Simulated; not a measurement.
The numbers below are computed, except where a source is named.
Exchange energies: the exact (Fock) value of the Kohn-Sham orbitals and density-functional approximations, as 100 (|E| - |E exact|)/|E exact|, negative where the magnitude is too small. Species: K4+ [Ne] 3s2 3p3; Be2+ [He]; Am [Rn] 5f7 7s2; Rb [Kr] 5s1; W63+ [Ne] 3s1. Code: a radial shooting solver on a logarithmic mesh with Libxc functionals. Model: non-relativistic Kohn-Sham, exchange-only PBE, spin-polarised, spherical densities, point nucleus. Every spin shell is full or empty, so the densities are truly spherical. Functionals are evaluated on that one density, not self-consistently.

functional            K4+      Be2+        Am        Rb      W63+
exact (hartree)  -31.1274  -2.26273  -454.699  -97.7680  -127.832
LDA                 -7.72    -13.99     -3.51     -5.47     -7.81
B88                 -0.02     -0.38     +0.06     +0.06     -0.21
PBE                 -0.56     -1.56     -0.32     -0.41     -0.82
PBEsol              -3.41     -5.93     -1.67     -2.50     -3.56
revPBE              -0.16     -0.09     -0.25     -0.23     -0.38
PW86                +0.43     +0.27     -0.44     +0.02     +0.04
AM05                -6.77    -10.77     -3.35     -5.04     -6.79
SOGGA               -3.45     -6.15     -1.67     -2.52     -3.62
B86b                +0.06     -0.60     -0.01     +0.06     -0.21
G96                 +0.11     0.00     +0.48     +0.33     +0.02
EV93                +1.06     +4.39     -0.55     -0.05     +0.77
APBE                +0.55     +0.02     +0.22     +0.42     +0.24
r2SCAN              -0.02     +0.27     -0.22     -0.02     -0.13
MS2                 +0.04     +0.37     -0.67     -0.44     -0.26
MVS                 -0.25     +0.30     +0.04     +0.04     -0.42

Time and hardware: 5 timed runs behind this took 0.04 to 0.24 s of wall time each (median 0.08 s), on one thread (processor not recorded).
